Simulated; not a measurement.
Q: The table gives one normalised radial function P(r) = r R(r) of Es12+ in [Hg] 5f5 6p2 (r in bohr). Method: scalar-relativistic Kohn-Sham, LDA (Slater exchange, Perdew-Wang correlation), spin-polarised, spherical densities, finite nucleus; open shells are filled with parallel spins first (spin-orbit coupling, left out, can overturn this in heavy ions); Fermi nuclear charge, rms radius 5.85 fm (estimated from 0.836 A^(1/3) + 0.57 fm); computed with a radial shooting solver on a logarithmic mesh with Libxc functionals.

r,P
0.001037,0.1030
0.001384,0.1202
0.001831,0.1374
0.002442,0.1539
0.003256,0.1666
0.004309,0.1714
0.005747,0.1630
0.007604,0.1354
0.01014,0.0806
0.01353,-0.0032
0.0179,-0.1051
0.02387,-0.2051
0.03158,-0.2520
0.04212,-0.1920
0.05618,0.0010
0.07434,0.2426
0.09915,0.3503
0.1322,0.1298
0.175,-0.2964
0.2334,-0.4739
0.3088,-0.0493
0.4118,0.5891
0.5493,0.5408
0.7268,-0.3063
0.9694,-1.0881
1.293,-1.0431
1.711,-0.5108
2.282,-0.1197
3.019,-0.0126
4.026,-0.0004

Which n and l does it have? It may be an empty orbital.

A: n = 6, l = 0: the number of nodes gives n - l - 1 = 5, the rise at small r (about r^(l+1), flatter next to the nucleus through relativity) gives l, and the extent must fit the shell. The curve is that of 6s up; the table hardly tells the two spins apart. 6s up: eigenvalue -246.45 eV, 5 radial nodes at r = 0.0134, 0.0561, 0.145, 0.315, 0.666 bohr, <r> = 1.14 bohr, 90 % of the charge inside 1.58 bohr.

Timing: the calculation behind this needed 0.36 s of wall time on one thread (processor not recorded).
